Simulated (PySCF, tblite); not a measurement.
Isomers of C5H9O2S (doublet state), one GFN2-xTB conformer each. Single-point energies are computed at B3LYP/pcH-1 (PySCF, gas phase, no added dispersion term), electronic only. GFN2-xTB treats the open shell by occupation alone, and not every SCF solution was tested for stability.

Question: Rank them by B3LYP/pcH-1 energy, lowest first (kJ/mol).
A. `[O:1]=[S:2]1(=[O:3])[CH2:4][CH2:5][CH:6][CH2:7][CH2:8]1` (doublet state) with O1–S2–C4–C5 58°, S2–C4–C5–C6 59°, C4–C5–C6–C7 -63°, C5–C6–C7–C8 63°
B. `[CH3:1][CH2:2]/[C:3]=[CH:4]\[S:5]([CH3:6])(=[O:7])=[O:8]` (doublet state) with C1–C2–C3–C4 -33°, C3–C4–S5–C6 92°
C. `[CH3:1][CH2:2][C:3]([CH:4]=[O:5])[S@@:6]([CH3:7])=[O:8]` (doublet state) with C1–C2–C3–C4 -148°, C2–C3–C4–O5 -3°, C2–C3–S6–C7 79°
D. `[O:1]=[S:2]1(=[O:3])[CH2:4][CH:5][CH2:6][CH2:7][CH2:8]1` (doublet state) with O1–S2–C4–C5 -61°, S2–C4–C5–C6 -64°, C4–C5–C6–C7 68°, C5–C6–C7–C8 -64°
E. `[O:1]=[S:2]1(=[O:3])[CH:4][CH2:5][CH2:6][CH2:7][CH2:8]1` (doublet state) with O1–S2–C4–C5 -53°, S2–C4–C5–C6 -64°, C4–C5–C6–C7 61°, C5–C6–C7–C8 -64°

Answer: C (0.0), D (39.5), A (47.6), E (60.5), B (154.0).

Neighbours under 21 kJ/mol apart (O=S1(=O)C[CH]CCC1 and O=S1(=O)CC[CH]CC1; O=S1(=O)CC[CH]CC1 and O=S1(=O)[CH]CCCC1) can change places with a better method, another conformer or zero-point energy. GFN2-xTB itself gives, in the same order: 58.4, 0.0, 25.6, 27.5, 145.7. GFN2-xTB puts O=S1(=O)C[CH]CCC1 lowest instead; measured from each level's own lowest isomer, the values differ by up to 58.4 kJ/mol (CC[C](C=O)[S@@](C)=O: 58.4 against 0.0).

What happens when harmonic zero-point energies from GFN2-xTB frequencies are added?

```
              SMILES  ZPE (kJ/mol)  electronic (kJ/mol)  with ZPE (kJ/mol)
CC[C](C=O)[S@@](C)=O         340.4                  0.0                0.0
   O=S1(=O)C[CH]CCC1         350.3                 39.5               49.4
   O=S1(=O)CC[CH]CC1         349.2                 47.6               56.4
   O=S1(=O)[CH]CCCC1         352.2                 60.5               72.3
 CC/[C]=C\S(C)(=O)=O         337.8                154.0              151.4
```

The zero-point energies span 14.4 kJ/mol. The order is unchanged.

Wall-clock times with 17 atoms in the input: PySCF (5 runs), 86 s to 2.3 min each. They ran on one thread of Arm Neoverse V1 or Arm Neoverse V2. Each time covers all that its run computed. The hosts were shared with other jobs.
